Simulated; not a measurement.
Species: Pa2+. Configuration: [Rn] 5f2 6d1. Calculated with a radial shooting solver on a logarithmic mesh with Libxc functionals: Dirac Kohn-Sham, PBEsol, spin-unpolarised, spherical densities, finite nucleus; open shells fill j = l - 1/2 first; Fermi nuclear charge, rms radius 5.6995 fm.

Radial electron density D(r) = 4 pi r^2 rho(r):

| r (bohr) | D(r) (e/bohr) |
|---|---|
| 0.001018 | 22.12 |
| 0.001391 | 33.06 |
| 0.0019 | 48.13 |
| 0.002575 | 67.12 |
| 0.003517 | 90.20 |
| 0.004805 | 114.0 |
| 0.006512 | 132.5 |
| 0.008897 | 140.3 |
| 0.01215 | 134.5 |
| 0.01647 | 124.3 |
| 0.0225 | 128.4 |
| 0.03074 | 155.0 |
| 0.04167 | 175.5 |
| 0.05692 | 159.3 |
| 0.07776 | 141.7 |
| 0.1054 | 164.5 |
| 0.144 | 154.8 |
| 0.1967 | 106.3 |
| 0.2666 | 117.5 |
| 0.3642 | 103.3 |
| 0.4975 | 51.30 |
| 0.6743 | 37.52 |
| 0.9212 | 25.12 |
| 1.258 | 12.98 |
| 1.706 | 8.099 |
| 2.33 | 3.560 |
| 3.183 | 0.8746 |
| 4.314 | 0.1457 |
| 5.894 | 0.01429 |
| 8.052 | 0.0005015 |

D(r) has 4 maxima, at r = 0.00904, 0.0427, 0.119, 0.296 bohr, and minima at 0.0184, 0.0753, 0.213 bohr, inside which lie 2.07, 10.89, 30.24 electrons.

The run behind this needed 0.3 s of wall time on one thread (processor not recorded).
